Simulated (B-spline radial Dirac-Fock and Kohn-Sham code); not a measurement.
The computed values come from a radial atomic solver: Dirac-Fock ΔSCF + Breit + QED. Free atoms and ions in their tabulated ground configurations, energies from the vacuum level.

Q: Order these levels by binding energy, lowest first.
A. Dy⁵⁺ 5s
B. Cl⁵⁺ 3s
C. Re⁴⁺ 4f7/2
D. Te⁺ 4p3/2
E. Ni⁺ 3s
F. Sc⁵⁺ 3p

A: B (94.96 eV), C (96.43 eV), F (112.1 eV), A (120.6 eV), E (131.7 eV), D (138.6 eV).

Q: Order these levels by binding energy, lowest first.
A. Cd 4p1/2
B. Ta⁵⁺ 4f5/2
C. Rf²⁺ 6s
D. Md⁶⁺ 5f
E. Pd⁶⁺ 4d
F. Mn⁴⁺ 3p3/2

A: A (84.05 eV), B (92.65 eV), D (97.56 eV), E (99.66 eV), C (107.1 eV), F (121.8 eV).
